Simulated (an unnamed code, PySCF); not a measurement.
System: InH, net charge 0, triplet state. SMILES: [InH]
Geometry from a B3LYP-D3(BJ)/def2-TZVP (unnamed code) optimisation:
```xyz
2

In     0.0000     0.0000    -0.0361
H      0.0000     0.0000     1.7665
```
Charge 0, spin multiplicity 3.

Property: vertical singlet-triplet gap (E(singlet) - E(triplet); the singlet is one closed-shell determinant, which may describe it poorly; each state is the SCF solution reached for its spin), in kcal/mol. Cores are frozen in MP2, double hybrids, RPA and coupled cluster. Open shells: UHF or UKS. Spin-orbit coupling is left out. The frozen core is the preceding noble-gas configuration, with the filled d and f shells of earlier blocks. Past Kr the def2 sets carry scalar-relativistic core potentials. Basis-set limits of correlation are two-point, X^-3; Hartree-Fock from the larger set.

CCSD(T)/CBS(def2-TZVPPD,def2-QZVPPD) (unnamed code) gives -44.9 kcal/mol.

### Question
Another calculation gave -47.7 kcal/mol. Which level was it?
A. wB97X-V/def2-TZVPD (unnamed code)
B. M06-2X/def2-TZVPD (PySCF)
C. BHLYP/def2-TZVPD (unnamed code)

### Answer
C, BHLYP/def2-TZVPD (unnamed code). The others give -44.3 (M06-2X), -50.4 (wB97X-V) kcal/mol.
